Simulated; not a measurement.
Species: Fl. Configuration: [Rn] 5f14 6d9.5 7s2 7p2.5 (fractional occupations, a model configuration).

Calculated with a radial shooting solver on a logarithmic mesh with Libxc functionals: scalar-relativistic Kohn-Sham, LDA (Slater exchange, VWN5 correlation), spin-polarised, spherical densities, point nucleus; open shells are filled with parallel spins first (spin-orbit coupling, left out, can overturn this in heavy ions).

Energy parts (Ry):
part                        energy
total                  -98822.6241
kinetic                136300.5191
electron-nucleus      -268564.7248
Hartree                 34812.9056
exchange-correlation    -1371.3240

Orbitals (lengths in bohr, moments of r in powers of bohr; <r^-3> diverges for s and p1/2; r(max) is where P^2 peaks):
orbital	occ.	eigenvalue (Ry)	r(max)	<r^2>	<1/r>	<r^-3>
1s up	1	-14976.26	0.004916	0.0001293	203.3	-
1s down	1	-14976.26	0.004916	0.0001293	203.3	-
2s up	1	-3079.319	0.03275	0.001879	47.69	-
2s down	1	-3079.317	0.03275	0.001879	47.69	-
2p up	3	-2257.727	0.03109	0.002036	32.15	127100
2p down	3	-2257.724	0.03109	0.002036	32.15	127100
3s up	1	-828.4130	0.09551	0.01234	16.75	-
3s down	1	-828.4114	0.09551	0.01234	16.75	-
3p up	3	-610.4518	0.1055	0.01527	12.59	33740
3p down	3	-610.4501	0.1055	0.01527	12.59	33740
3d up	5	-488.0102	0.08759	0.01311	11.29	2865
3d down	5	-488.0083	0.08759	0.01311	11.29	2865
4s up	1	-238.9556	0.2122	0.05518	7.268	-
4s down	1	-238.9532	0.2122	0.05518	7.268	-
4p up	3	-168.7449	0.2408	0.07170	5.737	9873
4p down	3	-168.7425	0.2408	0.07170	5.737	9873
4d up	5	-122.2341	0.2438	0.07742	5.119	792.2
4d down	5	-122.2314	0.2438	0.07742	5.119	792.2
4f up	7	-79.67579	0.2048	0.06962	4.753	186.0
4f down	7	-79.67329	0.2048	0.06962	4.753	186.0
5s up	1	-63.44933	0.4218	0.2111	3.443	-
5s down	1	-63.44462	0.4218	0.2111	3.443	-
5p up	3	-39.97482	0.4889	0.2899	2.752	2874
5p down	3	-39.97013	0.4889	0.2899	2.752	2874
5d up	5	-22.90684	0.5372	0.3705	2.352	204.7
5d down	5	-22.90140	0.5372	0.3705	2.352	204.7
6s up	1	-12.31352	0.8294	0.8552	1.579	-
6s down	1	-12.29870	0.8292	0.8546	1.579	-
5f up	7	-7.38539	0.5887	0.5245	1.925	35.87
5f down	7	-7.37729	0.5886	0.5240	1.926	35.89
6p up	3	-5.86179	1.015	1.362	1.199	605.4
6p down	3	-5.83928	1.014	1.358	1.200	606.8
6d up	5	-1.40018	1.291	2.706	0.8445	26.76
6d down	4.5	-1.35993	1.289	2.657	0.8504	27.17
7s up	1	-1.28373	1.861	5.092	0.6033	-
7s down	1	-1.21418	1.848	4.993	0.6103	-
7p up	2.5	-0.31875	2.768	13.23	0.3686	46.08
7p down	0	-0.23025	2.754	14.47	0.3602	44.51

The highest occupied level is 7p up at -4.337 eV. Spin moment in Bohr magnetons: 3. The density falls to 0.001 e/bohr^3 at r = 4.90 bohr. Summed over all electrons, <r^2> = 94.27 bohr^2, which gives a Langevin (diamagnetic) susceptibility term of -74.7 x 10^-6 cm^3/mol.

Timing: the calculation behind this took 0.41 s of wall time on one thread of Arm Neoverse V2. The host was shared with other jobs, which can slow a run.
